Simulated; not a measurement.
Calculated with an electronic-structure code (gas phase, PBE0-D4/def2-TZVP geometries, no zero-point term in ΔE). CBS: MP2 limit from def2 TZ/QZ plus the TZ coupled-cluster correction, frozen cores. Functionals use def2-TZVPP. One conformer a species, not always the lowest.

Reaction (redistribution): `O[Si](O)(O)CF` + `C=C[Si](N)(O)F` → `O[Si](O)(F)CF` + `C=C[Si](N)(O)O`

```
             level  ΔE (kJ/mol)
           ωB97X-V          3.9
            r2SCAN          4.6
    MP2/def2-TZVPP          2.2
SCS-MP2/def2-TZVPP          2.2
```

Question: What does CCSD(T)/CBS give? (An estimate is asked.)

Answer: The calculation gave: +3.8 kJ/mol. The listed levels differ from it by 0.1, 0.8, -1.6, -1.6 kJ/mol.

Largest T1 diagnostic among the species: 0.012.

CCSD(T)/CBS has its own doubt, a few kJ/mol and more with outer-core shells, so smaller differences from it don't rank the levels.

Wall-clock times of runs on species here: CCSD(T)/def2-TZVPP single point (4 runs), 26 s to 6.5 min each. They ran on 2 to 4 threads of AMD EPYC 7R13 or Arm Neoverse V1 (where recorded), plus one NVIDIA H100 GPU for one of the runs. Some shared hosts and GPUs; development build.
